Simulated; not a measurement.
W, 74 electrons, occupied as [Xe] 4f14 5d4 6s2 (the NIST ground configuration). All-electron calculation, scalar-relativistic Kohn-Sham, exchange-only PBE, spin-unpolarised, spherical densities, finite nucleus; Fermi nuclear charge, rms radius 5.3658 fm. Program: a radial shooting solver on a logarithmic mesh with Libxc functionals.

Unscreened Slater integrals over Kohn-Sham orbitals (eV). Empty in this configuration: 6p.

F0(5d,5d): 11.883
F2(5d,5d): 5.8662
F4(5d,5d): 3.7800
F0(5d,6s): 8.8261
G2(5d,6s): 2.6487
F0(5d,4f): 15.939
F2(5d,4f): 3.3426
F4(5d,4f): 1.5272
G1(5d,4f): 1.2657
G3(5d,4f): 1.0848
G5(5d,4f): 0.84067
F0(5d,5p): 14.450
F2(5d,5p): 6.5594
G1(5d,5p): 7.5367
G3(5d,5p): 4.6037
F0(5d,6p): 5.9180
F2(5d,6p): 1.6860
G1(5d,6p): 1.0798
G3(5d,6p): 0.73860
F0(6s,6s): 7.5867
F0(6s,4f): 10.069
G3(6s,4f): 0.25918
F0(6s,5p): 9.6071
G1(6s,5p): 0.65847
F0(6s,6p): 5.5458
G1(6s,6p): 2.8304
F0(4f,4f): 41.336
F2(4f,4f): 19.939
F4(4f,4f): 12.571
F6(4f,4f): 9.0614
F0(4f,5p): 24.021
F2(4f,5p): 7.6554
G2(4f,5p): 3.4027
G4(4f,5p): 2.7350
F0(4f,6p): 6.2833
F2(4f,6p): 0.39565
G2(4f,6p): 0.087296
G4(4f,6p): 0.078501
F0(5p,5p): 19.607
F2(5p,5p): 10.541
F0(5p,6p): 6.1419
F2(5p,6p): 0.92288
G0(5p,6p): 0.14270
G2(5p,6p): 0.18670
F0(6p,6p): 4.5964
F2(6p,6p): 2.3153

Derived for the open shells (J is the average intra-shell exchange parameter used in DFT+U). 5d: Racah B = F2/49 - 5 F4/441 = 0.07686 eV, C = 35 F4/441 = 0.3000 eV, C/B = 3.90, F4/F2 = 0.644, J = (F2 + F4)/14 = 0.6890 eV.

The run behind this took 0.18 s of wall time on one thread (processor not recorded).
